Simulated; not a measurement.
Gas-phase electronic energies from the program, PBE0-D4/def2-TZVP geometries. CCSD(T)/CBS is the MP2 limit (def2-TZVPP, def2-QZVPP) plus CCSD(T) − MP2 in def2-TZVPP, frozen cores. This one scheme is used for every species. def2 core potentials past Kr. For Te outer-core shells are correlated without core-valence functions, which leaves a few kJ/mol of doubt a bond. Each species was taken in one conformer, which may not be the lowest.

Reaction (substitution at a C–N bond): `NC#CN` + H₂Te → `NC#C[TeH]` + NH₃

| species | CCSD(T)/CBS(def2) energy (Eh) |
| --- | --- |
| `NC#CN` | -187.82763 |
| H₂Te | -268.91024 |
| `NC#C[TeH]` | -400.25023 |
| NH₃ | -56.50880 |

**Question.** Work out ΔE.

**Answer.** ΔE = (-400.25023) + (-56.50880) − (-187.82763) − (-268.91024) = -0.02116 Eh = -13.3 kcal/mol.

Largest T1 diagnostic among the species: 0.013.

In def2-TZVPP, CCSD(T) changes the Hartree–Fock value by −4.4 kcal/mol (the triples alone add −1.0 kcal/mol) and MP2 changes it by −6.3 kcal/mol. At CCSD(T), def2-SVP lies +7.8 kcal/mol from the extrapolated value and def2-TZVPP +0.6 kcal/mol. The D4 term adds −0.9 kcal/mol with B3LYP and −0.5 kcal/mol with PBE0; it sums over pairs of atoms, weighted by their polarisabilities, and B3LYP, whose exchange is more repulsive, gets the larger term.

B3LYP here is the variant with VWN-RPA as its local correlation; programs differ in this.

Wall-clock times of runs on species here (3 to 8 atoms): CCSD(T)/def2-SVP single point (4 runs), 0.25 to 5.5 s each; PBE0-D4/def2-TZVP vibrational analysis (4 runs), 1.5 s to 1.9 min each. They ran on 2 threads of various AMD EPYC and Arm Neoverse processors (where recorded). Some hosts were shared, so the times are rough. The program was a development build.
